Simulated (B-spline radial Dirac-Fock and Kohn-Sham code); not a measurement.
# Magnetic form factor of the 6d shell of Pu⁴⁺

System: the Pu⁴⁺ ion, 1s2 2s2 2p6 3s2 3p6 3d10 4s2 4p6 4d10 4f14 5s2 5p6 5d10 5f2 6s2 6p6 6d2 (not the ground configuration).

Input file task.json (cfg lists n, l and occupation; rrms is the nuclear radius in fm):

```json
{"items": [{
  "Z": 94,
  "q": 4,
  "cfg": [[1, 0, 2], [2, 0, 2], [2, 1, 6], [3, 0, 2], [3, 1, 6], [3, 2, 10], [4, 0, 2], [4, 1, 6], [4, 2, 10], [4, 3, 14], [5, 0, 2], [5, 1, 6], [5, 2, 10], [5, 3, 2], [6, 0, 2], [6, 1, 6], [6, 2, 2]],
  "A": 244,
  "rrms": 5.8948,
  "do": ["scatter"],
  "s": [0.0, 0.05, 0.1, 0.15, 0.2, 0.25, 0.3, 0.35, 0.4, 0.45, 0.5, 0.6, 0.7, 0.8, 0.9, 1.0, 1.1, 1.2, 1.4, 1.6, 1.8, 2.0, 2.5, 3.0, 3.5, 4.0, 5.0, 6.0],
  "pz": [0, 0.1, 0.2, 0.3, 0.4, 0.5, 0.6, 0.8, 1.0, 1.2, 1.4, 1.6, 1.8, 2.0, 2.5, 3.0, 4.0, 5.0, 7.0, 10.0, 15.0, 20.0, 30.0, 40.0, 60.0, 100.0],
  "hv_scatter": [1000, 2000, 5000, 10000, 17479.3, 30000, 50000, 200000]
}]}
```

Run with: `python xray_run.py task.json out`

Method: configuration-average Dirac-Fock orbitals. Computed with a radial B-spline solver. ⟨j_K⟩ is the integral of the 6d radial density with the spherical Bessel function j_K(4πsr), s = sin θ/λ.

```
s (Å⁻¹)     ⟨j0⟩     ⟨j2⟩     ⟨j4⟩
      0   1.0000   0.0000   0.0000
   0.05   0.9065   0.0367   0.0005
    0.1   0.6700   0.1223   0.0069
   0.15   0.3903   0.2040   0.0269
    0.2   0.1586   0.2406   0.0600
   0.25   0.0166   0.2242   0.0956
    0.3  -0.0417   0.1725   0.1211
   0.35  -0.0453   0.1104   0.1294
    0.4  -0.0243   0.0563   0.1211
   0.45   0.0007   0.0184   0.1015
    0.5   0.0197  -0.0027   0.0768
    0.6   0.0317  -0.0098   0.0317
    0.7   0.0222   0.0018   0.0054
    0.8   0.0086   0.0125  -0.0033
    0.9  -0.0007   0.0165  -0.0019
      1  -0.0043   0.0149   0.0029
    1.1  -0.0037   0.0107   0.0072
    1.2  -0.0012   0.0060   0.0096
    1.4   0.0037  -0.0001   0.0090
    1.6   0.0054  -0.0013   0.0051
```

Radial moments of the shell: ⟨r²⟩ = 5.296, ⟨r⁴⟩ = 41.37, ⟨r⁶⟩ = 450.7 in powers of bohr.
